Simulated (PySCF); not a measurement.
Nonlinear optical response: 3-chlorobenzylamine (SMILES NCc1cccc(Cl)c1)

Molfile (atoms numbered from 1):
```
C7H8ClN
     RDKit          3D

 17 17  0  0  0  0  0  0  0  0999 V2000
   -2.3946   -0.3882    0.5776 N   0  0  0  0  0  0  0  0  0  0  0  0
   -1.4762   -0.3956   -0.5475 C   0  0  0  0  0  0  0  0  0  0  0  0
   -0.0118   -0.3140   -0.1777 C   0  0  0  0  0  0  0  0  0  0  0  0
    0.6244    0.9233   -0.0266 C   0  0  0  0  0  0  0  0  0  0  0  0
    1.9517    0.9954    0.3902 C   0  0  0  0  0  0  0  0  0  0  0  0
    2.6712   -0.1656    0.6639 C   0  0  0  0  0  0  0  0  0  0  0  0
    2.0391   -1.3982    0.5095 C   0  0  0  0  0  0  0  0  0  0  0  0
    2.9190   -2.8567    0.8350 Cl  0  0  0  0  0  0  0  0  0  0  0  0
    0.7125   -1.4794    0.0924 C   0  0  0  0  0  0  0  0  0  0  0  0
   -2.1865   -1.1688    1.1986 H   0  0  0  0  0  0  0  0  0  0  0  0
   -2.2496    0.4517    1.1360 H   0  0  0  0  0  0  0  0  0  0  0  0
   -1.7300    0.4484   -1.2094 H   0  0  0  0  0  0  0  0  0  0  0  0
   -1.6539   -1.3108   -1.1353 H   0  0  0  0  0  0  0  0  0  0  0  0
    0.0721    1.8417   -0.2448 H   0  0  0  0  0  0  0  0  0  0  0  0
    2.4391    1.9672    0.5002 H   0  0  0  0  0  0  0  0  0  0  0  0
    3.7120   -0.1256    0.9884 H   0  0  0  0  0  0  0  0  0  0  0  0
    0.2477   -2.4612   -0.0261 H   0  0  0  0  0  0  0  0  0  0  0  0
  1  2  1  0
  2  3  1  0
  3  4  2  0
  4  5  1  0
  5  6  2  0
  6  7  1  0
  7  8  1  0
  7  9  2  0
  9  3  1  0
  1 10  1  0
  1 11  1  0
  2 12  1  0
  2 13  1  0
  4 14  1  0
  5 15  1  0
  6 16  1  0
  9 17  1  0
M  END
```

Computed with PySCF, quadratic response CAM-B3LYP/aug-cc-pVDZ first hyperpolarisability, Taylor convention, gas phase. Geometry: PBE0-D3(BJ)/def2-SVP.

**Question.** What is the first hyperpolarisability, and how does it disperse?

**Answer.** In au, Taylor convention; the vector part is βᵢ = ⅓ Σⱼ (βᵢⱼⱼ + βⱼᵢⱼ + βⱼⱼᵢ); β∥ is 3/5 of the vector part along the dipole, the dipole points from − to +:
```
                   process  λ (nm)  β vector norm      β∥  β HRS  depolarisation ratio
           static β(0;0,0)       ∞          158.5   -86.7   64.3                  5.37
second harmonic β(−2ω;ω,ω)    1907          168.7   -92.2   68.4                  5.38
         Pockels β(−ω;ω,0)    1907          161.8   -88.5      –                     –
second harmonic β(−2ω;ω,ω)    1064          195.5  -106.7   79.1                  5.41
         Pockels β(−ω;ω,0)    1064          169.5   -92.7      –                     –
```

**Question.** Which lowest excitations, dipole and polarisabilities go with it?

**Answer.** S1 5.20 eV (f = 0.004); S2 5.74 eV (f = 0.056); S3 5.91 eV (f = 0.094); dipole 1.56 D; isotropic α 106.5 au static, 106.9 au at 1907 nm, 107.8 au at 1064 nm, 108.1 au at 953.5 nm, 112.1 au at 532 nm.

The PySCF run behind this (17 atoms in its input) took 73 s of wall time on one thread of Arm Neoverse V1, with a peak memory of 1.2 GiB. The host was shared with other jobs, which can slow a run.
